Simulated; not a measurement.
Reactions of Cl2F2H3NSi2, SMILES `F[Si](F)(Cl)N[SiH2]Cl`.

Isolated molecules relaxed with PBE0-D4/def2-TZVP; ΔE leaves out vibrations. CCSD(T)/CBS is the MP2 limit (def2-TZVPP, def2-QZVPP) plus CCSD(T) − MP2 in def2-TZVPP, frozen cores. This one scheme is used for every species. For Ge, Se outer-core shells are correlated without core-valence functions, which leaves a few kJ/mol of doubt a bond. Scalar relativity is left out up to krypton. Each species was taken in one conformer, which may not be the lowest.

```
                                                                        reaction  HF/CBS(def2) (kJ/mol)
`F[Si](F)(Cl)N[SiH2]Cl` + `[NH2][GeH3]` → `Cl[SiH2][NH][GeH3]` + `N[Si](F)(F)Cl`                    -12
              `F[Si](F)(Cl)N[SiH2]Cl` + H₂Se → `Cl[SiH2][SeH]` + `N[Si](F)(F)Cl`                     13
                `F[Si](F)(Cl)N[SiH2]Cl` + HCl → dichlorosilane + `N[Si](F)(F)Cl`                    -35
       `F[Si](F)(Cl)N[SiH2]Cl` + `N[SiH3]` → `N[SiH2][SiH2]Cl` + `N[Si](F)(F)Cl`                     84
     `F[Si](F)(Cl)N[SiH2]Cl` + `CO[SiH3]` → `CO[SiH2][SiH2]Cl` + `N[Si](F)(F)Cl`                     84
                   `F[Si](F)(Cl)N[SiH2]Cl` + PH₃ → `P[SiH2]Cl` + `N[Si](F)(F)Cl`                     58
```

Problem. Give the CCSD(T)/CBS values in the same order. (An estimate is asked.)

Solution. The program gave: -11, 7, -30, 70, 73, 46 kJ/mol.

Largest T1 diagnostic: 0.013, for PH₃.

Wall-clock times of runs on species here: PBE0-D4/def2-TZVP vibrational analysis (13 runs), 1.5 s to 3.3 min each. They ran on 2 to 4 threads of various AMD EPYC and Arm Neoverse processors (where recorded), plus one NVIDIA H100 GPU for one of the runs. Some shared hosts and GPUs; development build.
